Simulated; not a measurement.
Species: Nb I. Configuration: [Kr] 4d4 5s1. All-electron calculation, non-relativistic Kohn-Sham, PBE, spin-polarised, spherical densities, point nucleus; open shells are filled with parallel spins first (spin-orbit coupling, left out, can overturn this in heavy ions); relativity is left out, which matters for an element this heavy. Program: a radial shooting solver on a logarithmic mesh with Libxc functionals.

Normalised radial functions P(r) = r R(r), r in bohr:

r	4s up	4p up	4d up
0.004569	0.1037	0.0054	0.0000
0.007095	0.1440	0.0124	0.0001
0.01102	0.1868	0.0277	0.0004
0.01697	0.2140	0.0581	0.0015
0.02635	0.1918	0.1152	0.0049
0.04091	0.0728	0.2041	0.0151
0.06352	-0.1522	0.2993	0.0427
0.09863	-0.3517	0.3051	0.1049
0.1531	-0.2324	0.0789	0.2099
0.2378	0.2870	-0.3401	0.3088
0.3692	0.5535	-0.4832	0.2644
0.5733	-0.1129	0.0787	-0.0346
0.8901	-0.9704	0.8408	-0.4639
1.371	-0.8912	0.9096	-0.7034
2.129	-0.3070	0.4182	-0.6147
3.306	-0.0370	0.0816	-0.3645
5.133	-0.0011	0.0051	-0.1409
7.969	0.0000	0.0001	-0.0310
12.37	0.0000	0.0000	-0.0028

4s up: eigenvalue -55.741 eV, 3 radial nodes at r = 0.0481, 0.191, 0.545 bohr, <r> = 1.19 bohr, 90 % of the charge inside 1.74 bohr. 4p up: eigenvalue -34.398 eV, 2 radial nodes at r = 0.168, 0.550 bohr, <r> = 1.32 bohr, 90 % of the charge inside 1.97 bohr. 4d up: eigenvalue -3.921 eV, 1 radial node at r = 0.552 bohr, <r> = 2.14 bohr, 90 % of the charge inside 3.55 bohr.

Time and hardware: the run behind this needed 0.16 s (wall time) on one thread (processor not recorded).
